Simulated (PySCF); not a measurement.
C6H4FNO2.
Atom-mapped SMILES: `[O:1]=[N+:2]([O-:3])[c:4]1[cH:5][cH:6][cH:7][c:8]([F:9])[cH:10]1` (hydrogens: H11 on C5; H12 on C6; H13 on C7; H14 on C10)

Computed geometry: GFN2-xTB, gas phase.

(1) List the bond lengths, angles and torsions at this level.

Answers

(1) 
```json
{"bond": "O1=N2, N2–O3", "length (pm)": "121.0"}
{"bond": "N2–C4", "length (pm)": "144.8"}
{"bond": "C4–C5", "length (pm)": "138.9"}
{"bond": "C5–C6", "length (pm)": "138.3"}
{"bond": "C6–C7", "length (pm)": "138.5"}
{"bond": "C7–C8", "length (pm)": "138.7"}
{"bond": "C8–F9", "length (pm)": "134.1"}
{"bond": "C8–C10", "length (pm)": "138.2"}
{"bond": "C4–C10", "length (pm)": "138.8"}
{"bond": "C5–H11", "length (pm)": "107.9"}
{"bond": "C6–H12", "length (pm)": "107.8"}
{"bond": "C7–H13", "length (pm)": "107.8"}
{"bond": "C10–H14", "length (pm)": "107.9"}
```

Bonds in one row agree within 1 pm and their mean is given. A selection of angles:
```json
{"angle": "O1–N2–O3", "degrees": "125.1"}
{"angle": "O1–N2–C4", "degrees": "117.5"}
{"angle": "N2–C4–C5", "degrees": "119.4"}
{"angle": "N2–C4–C10", "degrees": "118.9"}
{"angle": "C5–C4–C10", "degrees": "121.7"}
{"angle": "C4–C5–C6", "degrees": "119.2"}
{"angle": "C4–C5–H11", "degrees": "119.2"}
{"angle": "C6–C5–H11", "degrees": "121.6"}
{"angle": "C5–C6–C7", "degrees": "120.3"}
{"angle": "C5–C6–H12", "degrees": "120.0"}
{"angle": "C7–C6–H12", "degrees": "119.7"}
{"angle": "C6–C7–C8", "degrees": "119.2"}
{"angle": "C6–C7–H13", "degrees": "121.4"}
{"angle": "C8–C7–H13", "degrees": "119.4"}
{"angle": "C7–C8–F9", "degrees": "119.0"}
{"angle": "C7–C8–C10", "degrees": "121.9"}
{"angle": "F9–C8–C10", "degrees": "119.1"}
{"angle": "C8–C10–H14", "degrees": "121.6"}
{"angle": "C4–C10–C8", "degrees": "117.7"}
{"angle": "C4–C10–H14", "degrees": "120.8"}
```

Dihedral angles: O1–N2–C4–C5 180° (antiperiplanar).

Of the pairs four or more bonds apart, O3···H11 is among the closest relative to their van der Waals radii: 2.37 Å, 87 % of the sum of Bondi's values. N2 (nitro nitrogen) is planar (angles 125.1°, 117.5° and 117.4°, sum 360.0°, 0.00 Å off the plane of its three neighbours). The 10 heavy atoms lie in one plane (0.001 Å rms). The 6-membered ring C4–C5–C6–C7–C8–C10 has internal angles of 117.7° to 121.9° (sum 720°, against 720° for a flat polygon); it is planar, 0.00 Å rms from its mean plane, widest ring torsion 0°.

Point group: Cs (every atom within 0.08 Å of its image). Whether it is a minimum is left open (no frequencies).

Run time: the B3LYP/pcJ-1 indirect spin-spin coupling run behind this (14 atoms in its input) took 46 s (wall time) on one thread (processor not recorded).
